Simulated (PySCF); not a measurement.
## What settings do to a single point of [Tb(MeCOO)]2+

The sound run of [Tb(MeCOO)]2+ (singlet in the valence; each metal's 4f electrons, 8 of them, lie in its core potential, out of spins and levels) uses PySCF 2.14.0, RKS PBE, Tb lcecp-1-SVP with ECP54, O def2-SVP, C def2-SVP, H def2-SVP; non-relativistic Hamiltonian with scalar-relativistic core potentials where named; density fitting; no spin-orbit coupling, grid (50, 194), threshold 1e-8 Eh and 55 cycles, at the relaxed geometry:

```xyz
8

Tb    0.0186    0.0000   -0.4857
O     1.0919    0.0000    1.3363
O    -1.1051    0.0000    1.3123
C    -0.0171    0.0000    2.0585
C    -0.0308    0.0000    3.5140
H    -1.0601    0.0000    3.9157
H     0.5512   -0.8793    3.8835
H     0.5512    0.8793    3.8835
```

There Tb1 has a Mulliken charge of 1.76 e and the dipole about the centre of mass is 1.02 D. Each run below changes one thing and starts from free metal ions and neutral atoms unless it says otherwise; with 55 cycles, smearing, a level shift and second-order steps follow where DIIS fails, and their cycles count. Energy shifts count from the sound run. On f atoms grids over 110 angular points are at least (60, 302).

| change | outcome | cycles | energy shift (eV) | largest force component (eV/Å) | charge on Tb1 (e) | dipole about the centre of mass (D) |
| --- | --- | --- | --- | --- | --- | --- |
| start from a density of up to 30 smeared cycles (not counted) | converged | 9 | 0.0000 | 0.02 | 1.76 | 1.02 |
| spin (2S) set to 1, limit 87 cycles | refused | – | – | – | – | – |

(1) One further run converged with energy shift (eV) 0.59, largest force component (eV/Å) 3.08, charge on Tb1 (e) 1.81, dipole about the centre of mass (D) 1.15. Which change was it?
A. all coordinates × 1.05
B. cycle limit 8
C. grid (40, 110)

(2) And the other changes listed?

Forces carry noise of the integration grid, about 0.01 to 0.03 eV/Å.

An lcecp potential fixes the number of 4f electrons, so in runs with it no electron can move into or out of that shell.

## Answers

(1) A.

(2) 
```
        change        outcome  cycles  energy shift (eV)  largest force component (eV/Å)  charge on Tb1 (e)  dipole about the centre of mass (D)
grid (40, 110)      converged      12            -0.0183                            0.09               1.76                                 1.02
 cycle limit 8  not converged       8                  –                               –                  –                                    –
```

Cost: 6 of the runs behind this (PySCF; inputs of 8 atoms; 1 unconverged or failed) lasted 3.4 to 38 s of wall time each (median 7.5 s), on 2 threads of Arm Neoverse V1. The hosts were shared with other jobs, which can slow a run.
